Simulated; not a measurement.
Al(NCMe)H3 (C2H6AlN), relaxed as a singlet with RKS r2SCAN-D4/def2-SVP, starting from the GFN2-xTB geometry. Force threshold 0.02 eV/Å.

Start:

Cartesian coordinates in Å:
```
Al 2.134 0.652 -0.828
N 0.364 0.111 -0.108
C -0.668 -0.205 0.274
C -1.950 -0.596 0.753
H -2.001 -0.437 1.830
H -2.114 -1.651 0.533
H -2.719 0.000 0.262
H 1.838 0.348 -2.340
H 3.011 -0.370 -0.023
H 2.107 2.147 -0.353
```

```tsv
step	energy (eV)	largest force component (eV/Å)	SCF passes
1	-10250.2984	1.219	24
2	-10250.3584	0.396	28
3	-10250.3626	0.122	30
4	-10250.3632	0.025	29
5	-10250.3634	0.016	29
```

Force components are those of the run's own axes.

End:

```xyz
10

Al    2.154    0.658   -0.836
N     0.345    0.105   -0.125
C    -0.694   -0.212    0.275
C    -1.991   -0.608    0.772
H    -2.040   -0.447    1.859
H    -2.163   -1.673    0.558
H    -2.776   -0.011    0.284
H     1.917    0.369   -2.395
H     3.081   -0.371   -0.028
H     2.166    2.190   -0.363
```

By distances, no bond broke or formed. The bond that changes most is Al1–H9, from 1.57 to 1.60 Å (atoms count from 1).

No frequencies were taken in this run, so the end may be a saddle point.

Run time 13 s (4 threads of Arm Neoverse N1 on a shared host).
